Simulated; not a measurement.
Q: All-electron atom: Th7+ in [Hg] 6p3. All-electron calculation, scalar-relativistic Kohn-Sham, BLYP, spin-polarised, spherical densities, finite nucleus; open shells are filled with parallel spins first (spin-orbit coupling, left out, can overturn this in heavy ions); Fermi nuclear charge, rms radius 5.7848 fm. Program: a radial shooting solver on a logarithmic mesh with Libxc functionals. Some entries of the table are withheld. Estimate them.

orbital  occ.  eigenvalue (eV)  <r> (bohr)
1s up       1        -109999.2     0.01410
1s down     1        -109999.1     0.01410
2s up       1        -20465.08     0.05923
2s down     1        -20465.01     0.05923
2p up       3        -17152.47     0.05486
2p down     3        -17152.36     0.05486
3s up       1        -5188.460      0.1528
3s down     1        -5188.366      0.1528
3p up       3        -4262.987      0.1565
3p down     3        -4262.883      0.1565
3d up       5        -3429.638      0.1422
3d down     5        -3429.539      0.1422
4s up       1        -1362.932      0.3318
4s down     1        -1362.777      0.3318
4p up       3        -1060.116      0.3564
4p down     3        -1059.954      0.3564
4d up       5        -745.1457      0.3706
4d down     5        -744.9681      0.3706
4f up       7        -407.9150      0.3700
4f down     7        -407.7281      0.3699
5s up       1        -360.5908      0.6963
5s down     1        -360.1891      0.6963
5p up       3        -267.9211      0.7827
5p down     3        -267.5132      0.7820
5d up       5        -167.7037      0.9214
5d down     5        -167.0589      0.9171
6s up       1        -119.1373       1.464
6s down     1        -116.6209       1.458
6p up       3         -93.4930         (1)
6p down     0         -90.7478         (2)
5f up       0              (3)       1.319
5f down     0              (4)       1.303
7s up       0         -57.1089       2.701
7s down     0         -56.3941       2.736

A: 
(1) 6p up <r> (bohr): 1.692
(2) 6p down <r> (bohr): 1.699
(3) 5f up eigenvalue (eV): -77.1624
(4) 5f down eigenvalue (eV): -75.4548

Timing: the calculation behind this took 0.33 s of wall time on one thread (processor not recorded).
